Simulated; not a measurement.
One start relaxed at several levels (unnamed code in def2-TZVP; correlated levels with the program's default frozen cores; r2SCANh unrestricted, CAM-B3LYP unrestricted, MP2 restricted, CCSD(T) restricted): [GaH2]+, multiplicity 1.

```xyz
3

Ga    -0.0044     0.0297     0.0191
H      0.2723    -1.5376     0.0966
H     -0.2679     1.5079    -0.1157
```
Charge +1, spin multiplicity 1.

MP2 started from a stationary point reached with r2SCANh/def2-TZVP; CCSD(T) started from a stationary point reached with r2SCANh/def2-TZVP. Bonds are judged by distance (1.2 times the sum of covalent radii, 1.32 for bridging hydrogen, 1.5 where pieces are held stiffly; atoms across a flat four-ring of two O, N, S or halogen bridges, and doubly bridged s-block atoms, are not joined).

```json
[
 {"level": "r2SCANh", "first stationary point": "minimum", "lowering from it (kcal/mol)": "0.0", "final structure": "same bonds, linear", "point group": "D∞h", "Ga–H bonds (Å)": "1.520", "lowest mode (cm⁻¹)": "687", "rough cost (core-s, shared machine)": "30"},
 {"level": "CAM-B3LYP", "first stationary point": "minimum", "lowering from it (kcal/mol)": "0.0", "final structure": "same bonds, linear", "point group": "D∞h", "Ga–H bonds (Å)": "1.521", "lowest mode (cm⁻¹)": "689", "rough cost (core-s, shared machine)": "20"},
 {"level": "MP2", "first stationary point": "minimum", "lowering from it (kcal/mol)": "0.0", "final structure": "same bonds, linear", "point group": "D∞h", "Ga–H bonds (Å)": "1.516", "lowest mode (cm⁻¹)": "689", "rough cost (core-s, shared machine)": "10 (from a pre-relaxed start)"},
 {"level": "CCSD(T)", "first stationary point": "minimum", "lowering from it (kcal/mol)": "0.0", "final structure": "same bonds, linear", "point group": "D∞h", "Ga–H bonds (Å)": "1.528", "lowest mode (cm⁻¹)": "664", "rough cost (core-s, shared machine)": "50 (from a pre-relaxed start)"}
]
```

No other multiplicity that converged ends lower.
r2SCANh, CAM-B3LYP: At the end point <S²> = 0.00.
